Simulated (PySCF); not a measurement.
## Electronic structure of Cm⁵⁸⁺ (curium, charge +58) at the PBE level

Configuration: [Kr] 4d2, high-spin 3F determinant. Calculation: PySCF 2.14, in an uncontracted even-tempered set (18 s from 8.9 bohr⁻², ratio 2.5; 14 p from 12 bohr⁻², ratio 2.5; 8 d from 12 bohr⁻², ratio 2.5; 4 f from 47 bohr⁻², ratio 2.7; 3 g from 70 bohr⁻², ratio 2.7); scalar relativity by spin-free X2C-1e.

- Total energy: -28563.74 hartree
- One-electron energy: -33373.54 hartree
- Hartree (Coulomb) energy: 5201.65 hartree
- Exchange-correlation energy: -391.84 hartree
- ⟨S²⟩: 2.0000
- ⟨L²⟩: 12.000
- Sum of ⟨r⟩: 5.701 bohr
- Sum of ⟨r²⟩: 1.346 bohr²

| shell | electrons | mean orbital energy (hartree) | spread (hartree) | rms radius, mean of both spins (bohr) |
| --- | --- | --- | --- | --- |
| 1s α | 1 | -4829.09430 | 0 | 0.0143 |
| 1s β | 1 | -4829.09246 | 0 | 0.0143 |
| 2s α | 1 | -1015.69306 | 0 | 0.0579 |
| 2s β | 1 | -1015.56731 | 0 | 0.0579 |
| 2p α | 3 | -860.14089 | 0 | 0.0552 |
| 2p β | 3 | -860.03277 | 0 | 0.0552 |
| 3s α | 1 | -345.81391 | 0 | 0.146 |
| 3s β | 1 | -345.75220 | 0 | 0.146 |
| 3p α | 3 | -302.47465 | 0 | 0.151 |
| 3p β | 3 | -302.40509 | 0 | 0.151 |
| 3d α | 5 | -265.47244 | 0.01061 | 0.138 |
| 3d β | 5 | -265.36547 | 0.10263 | 0.138 |
| 4s α | 1 | -162.78366 | 0 | 0.294 |
| 4s β | 1 | -162.47150 | 0 | 0.294 |
| 4p α | 3 | -146.78158 | 0 | 0.312 |
| 4p β | 3 | -146.47790 | 0 | 0.312 |
| 4d α | 2 | -132.35054 | 0 | 0.309 |

Spin-orbit coupling is strong in this species (close to jj coupling), so the high-spin LS determinant is a model state, not a physical level.

Densities and radii are taken from the X2C orbitals without a picture-change correction, which distorts them close to the nucleus.
